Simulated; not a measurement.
Reactions of BFH6OSi2 (`B[SiH2]O[SiH2]F`).

Calculated with an electronic-structure code (gas phase, PBE0-D4/def2-TZVP geometries, no zero-point term in ΔE). CCSD(T)/CBS adds triple-zeta CCSD(T) − MP2 to the extrapolated MP2 energy (def2 sets, frozen cores). This one scheme is used for every species. Functionals use def2-TZVPP. One conformer a species, not always the lowest.

```json
{"reaction": "`B[SiH2]O[SiH2]F` → `OB[SiH2][SiH2]F`", "CCSD(T)/CBS(def2) (kJ/mol)": "68"}
{"reaction": "`B[SiH2]O[SiH2]F` + PH₃ → `F[SiH2]P` + `B[SiH2]O`", "CCSD(T)/CBS(def2) (kJ/mol)": "116"}
{"reaction": "`B[SiH2]O[SiH2]F` + NH₃ → `B[SiH2]N` + `O[SiH2]F`", "CCSD(T)/CBS(def2) (kJ/mol)": "?"}
{"reaction": "`B[SiH2]O[SiH2]F` + `N[SiH3]` → `F[SiH2]N[SiH3]` + `B[SiH2]O`", "CCSD(T)/CBS(def2) (kJ/mol)": "51"}
{"reaction": "`B[SiH2]O[SiH2]F` + `C=C` → `C=C[SiH2]O[SiH2]F` + BH₃", "CCSD(T)/CBS(def2) (kJ/mol)": "-27"}
{"reaction": "`B[SiH2]O[SiH2]F` + `CC(=O)O` → `O=C(O)C[SiH2]F` + `B[SiH2]O`", "CCSD(T)/CBS(def2) (kJ/mol)": "?"}
{"reaction": "`B[SiH2]O[SiH2]F` + `[OH][Al]([Cl])[Cl]` → `B[O][Al]([Cl])[Cl]` + `F[SiH2]O[SiH3]`", "CCSD(T)/CBS(def2) (kJ/mol)": "-161"}
{"reaction": "`B[SiH2]O[SiH2]F` → `B[Si](O)(F)[SiH3]`", "CCSD(T)/CBS(def2) (kJ/mol)": "?"}
{"reaction": "`B[SiH2]O[SiH2]F` + H₂O → `B[SiH2]O` + `O[SiH2]F`", "CCSD(T)/CBS(def2) (kJ/mol)": "23"}
{"reaction": "`B[SiH2]O[SiH2]F` + CH₃OH → `B[SiH2]OC` + `O[SiH2]F`", "CCSD(T)/CBS(def2) (kJ/mol)": "15"}
```

(1) Fill in the missing values. (Best estimate.)

Largest T1 diagnostic: 0.015, for `CC(=O)O`.

Answers

(1) Computed: `B[SiH2]O[SiH2]F` + NH₃ → `B[SiH2]N` + `O[SiH2]F`: +61.8 kJ/mol; `B[SiH2]O[SiH2]F` + `CC(=O)O` → `O=C(O)C[SiH2]F` + `B[SiH2]O`: +132.6 kJ/mol; `B[SiH2]O[SiH2]F` → `B[Si](O)(F)[SiH3]`: +118.8 kJ/mol.

Wall times of runs on species here (3 to 13 atoms): PBE0-D4/def2-TZVPP single point (22 runs), 0.2 to 6 s each on 2 to 4 threads, plus one NVIDIA H100 GPU for one of the runs; PBE0-D4/def2-TZVP vibrational analysis (18 runs), 0.8 s to 2.4 min each on 2 to 4 threads, plus one NVIDIA H100 GPU for 2 of the runs. They ran on various AMD EPYC and Arm Neoverse processors (where recorded). Some hosts and some GPUs were shared, and the program was a development build.
